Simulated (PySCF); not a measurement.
C3H9F2Si2 (doublet state).
Z-matrix (Å and degrees, GFN2-xTB geometry), rows numbered from 1:
```
C 
C   1  1.4514
Si  2  1.9509  1  108.65
Si  3  2.3166  2  112.13  1    65.70
C   3  1.9521  2  106.41  1  -174.87
F   5  1.3662  3  110.11  2   -71.49
F   5  1.3618  3  111.44  2    45.77
H   1  1.0720  2  120.56  3    83.88
H   1  1.0726  2  120.59  3   -85.20
H   2  1.0909  1  111.79  3   119.05
H   2  1.0908  1  111.84  3  -118.61
H   3  1.4730  2  106.48  1   -66.95
H   4  1.4660  3  112.23  2   173.96
H   4  1.4650  3  112.41  2    52.66
H   4  1.4648  3  109.57  2   -66.85
H   5  1.0987  3  115.49  2   167.76
```

The hyperfine couplings belong to this conformer and change with its torsions.

The species is `[CH2]C[Si@@H]([SiH3])C(F)F` [radical].

Level of theory: PySCF 2.14.0, UKS B3LYP, pcH-1 on C F H Si, non-relativistic, mean-field spin-orbit, GIAO. Isolated species at its GFN2-xTB geometry (one conformer only). A GFN2-xTB geometry isn't a minimum of the functional, and hyperfine couplings can be far from their values at a DFT geometry. No stability test was run, so a lower SCF solution isn't excluded.

Q: The isotropic 13C couplings are +89.4, -30.4, +16.2 MHz. Assign them to C1; C2; C5.

A: 
```csv
site,a_iso (MHz),ρ(0) (bohr⁻³),position,distance from C1 (Å),spin population,largest |T| (MHz)
C1,+89.4,+0.0796,largest spin population,0.00,+1.01,152.1
C2,-30.4,-0.0270,1 bond from C1,1.45,-0.07,4.3
C5,+16.2,+0.0144,3 bonds from C1,4.40,+0.02,5.4
```

Q: The isotropic 29Si couplings are -159.3, +3.0 MHz. Assign them to Si3; Si4.

A: 
```tsv
site	a_iso (MHz)	ρ(0) (bohr⁻³)	position	distance from C1 (Å)	spin population	largest |T| (MHz)
Si3	-159.3	+0.1794	2 bonds from C1	2.78	+0.10	24.3
Si4	+3.0	-0.0034	3 bonds from C1	3.86	0.00	0.4
```

ρ(0) is the spin density at the nucleus and T the dipolar tensor; a_iso includes a spin–orbit part; entries for several nuclei are means. The Mulliken spin populations are largest on C1 (+1.01), Si3 (+0.10) and C2 (-0.07). No atom but C1 exceeds +0.15. The angles at C1 add up to 359.1°, so it is planar; its axial dipolar tensor and the negative couplings of its protons fit spin in a p orbital normal to that plane.

Nuclei that the bonding pattern makes equivalent are averaged, as if the motion that swaps them (rotation, inversion, ring flip) were fast.

Cost: the PySCF run behind this (16 atoms in its input) took 1.8 min (wall time) on one thread of Arm Neoverse V2, with a peak memory of 0.96 GiB. The host was shared, so the time is rough.
